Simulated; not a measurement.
Program: an electronic-structure code. Geometries: PBE0-D4/def2-TZVP. ΔE: electronic, gas phase. CCSD(T)/CBS adds triple-zeta CCSD(T) − MP2 to the extrapolated MP2 energy (def2 sets, frozen cores). This one scheme is used for every species. Functionals use def2-TZVPP. B3LYP here is the variant with VWN-RPA as its local correlation; programs differ in this. HSE06 is defined as in plane-wave codes. For Ga, Se outer-core shells are correlated without core-valence functions, which leaves a few kJ/mol of doubt a bond. Scalar relativity is left out up to krypton. Each species was taken in one conformer, which may not be the lowest. Close contacts that the SMILES don't draw, and that count in the energies: Ga···S 2.61 Å in `S[CH]([GaH2])[SeH]`; Ga···S 2.62 Å in `S[CH2][GaH2]`.

Consider the formal exchange of groups at the Se–C bond: `S[CH]([GaH2])[SeH]` + `C#CF` → `FC#C[SeH]` + `S[CH2][GaH2]`.

```
             level  ΔE (kJ/mol)  difference from CCSD(T)/CBS
       LDA (SPW92)          1.1                         -9.5
            PBE-D4          2.4                         -8.2
         r2SCAN-D4          1.7                         -8.9
            B97M-V         -1.4                        -12.0
           PBE0-D4          1.4                         -9.2
          B3LYP-D4          4.4                         -6.2
        r2SCANh-D4          1.5                         -9.1
        r2SCAN0-D4          1.1                         -9.5
          HSE06-D4          1.4                         -9.2
      CAM-B3LYP-D4          1.2                         -9.4
           ωB97X-V          1.1                         -9.5
           ωB97M-V          3.5                         -7.1
            B2PLYP          0.6                        -10.0
          PBE-QIDH          1.6                         -9.0
               PBE         -3.0                        -13.6
            revPBE         -5.6                        -16.2
              BLYP         -4.7                        -15.3
             B3LYP         -4.6                        -15.2
           r2SCANh          0.2                        -10.4
           r2SCAN0         -0.4                        -11.0
             HSE06         -3.2                        -13.8
             BHLYP         -4.5                        -15.1
         CAM-B3LYP         -4.0                        -14.6
           LC-ωPBE         -5.0                        -15.6
RPA@PBE/def2-TZVPP          4.0                         -6.6
       HF/def2-SVP         -7.9                        -18.5
      MP2/def2-SVP          5.2                         -5.4
     CCSD/def2-SVP          1.3                         -9.3
  CCSD(T)/def2-SVP          2.7                         -7.9
     HF/def2-TZVPP         -5.7                        -16.3
    MP2/def2-TZVPP          7.8                         -2.8
SCS-MP2/def2-TZVPP          4.3                         -6.3
   CCSD/def2-TZVPP          3.3                         -7.3
CCSD(T)/def2-TZVPP          5.5                         -5.1
     HF/def2-QZVPP         -5.6                        -16.2
    MP2/def2-QZVPP         10.7                          0.1
SCS-MP2/def2-QZVPP          7.0                         -3.6
      HF/CBS(def2)         -5.5                        -16.1
     MP2/CBS(def2)         12.9                          2.3
    CCSD/CBS(def2)          8.4                         -2.2
       CCSD(T)/CBS         10.6                            0
```

Largest T1 diagnostic among the species: 0.013.

In def2-TZVPP, CCSD(T) changes the Hartree–Fock value by +11.2 kJ/mol (the triples alone add +2.2 kJ/mol) and MP2 changes it by +13.5 kJ/mol. The D4 term adds +9.0 kJ/mol with B3LYP and +4.8 kJ/mol with PBE0; it sums over pairs of atoms, weighted by their polarisabilities, and B3LYP, whose exchange is more repulsive, gets the larger term.

CCSD(T)/CBS has its own doubt, a few kJ/mol and more with outer-core shells, so smaller differences from it don't rank the levels.

Wall times of runs on species here (4 to 9 atoms): PBE-D4/def2-TZVPP single point (4 runs), 1.2 to 3 s each; LC-wPBE/def2-TZVPP single point (4 runs), 2 to 4.1 s each; r2SCAN0-D4/def2-TZVPP single point (4 runs), 2.4 to 7.5 s each; wB97M-V/def2-TZVPP single point (4 runs), 6 to 16 s each; MP2/def2-QZVPP single point (3 runs), 12 to 30 s each; PBE0-D4/def2-TZVP vibrational analysis (4 runs), 20 s to 3.4 min each. They ran on 2 to 4 threads of various AMD EPYC and Arm Neoverse processors. The hosts were shared with other jobs. The program was a development build.
